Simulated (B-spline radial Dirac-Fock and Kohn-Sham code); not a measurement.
The L2-M23M23 Auger spectrum of Lr⁵¹⁺

System: the Lr⁵¹⁺ ion, configuration [Kr] 4d10 4f6.

Input of the calculation (task.json; shells as n, l, electrons):

```json
{"items": [{
  "Z": 103,
  "q": 51,
  "cfg": [[1, 0, 2], [2, 0, 2], [2, 1, 6], [3, 0, 2], [3, 1, 6], [3, 2, 10], [4, 0, 2], [4, 1, 6], [4, 2, 10], [4, 3, 6]],
  "A": 266,
  "rrms": 5.9465,
  "do": ["binding", "quiet", "double"]
}]}
```

Run with: `python xray_run.py task.json out`

The computed values come from a radial atomic solver: relaxed Dirac-Fock hole states (ΔSCF) with Breit and QED corrections and a finite nucleus. The two-hole levels come from diagonalising the Coulomb interaction among the jj configurations; intensities are independent-particle Coulomb rates. Kinetic energies are from the vacuum level. Electron correlation is not included. Open outer shells are spectators and are not coupled to the holes.

```tsv
kinetic energy (eV)	J	leading jj holes (weight)	leading LS term (weight)	intensity (%)
11626.0	0	M2M2 (1.00)	³P0 (0.66)	31.3
13279.3	2	M2M3 (1.00)	¹D2 (0.67)	46.4
13293.1	1	M2M3 (1.00)	³P1 (1.00)	21.5
14900.9	0	M3M3 (1.00)	¹S0 (0.66)	0.5
14929.4	2	M3M3 (1.00)	³P2 (0.67)	0.4
```

The strongest line, by its leading LS label ¹D2, lies at 13279.3 eV. The mean weight of the leading component is 1.00 in jj and 0.73 in LS coupling, so jj labels describe these levels better.
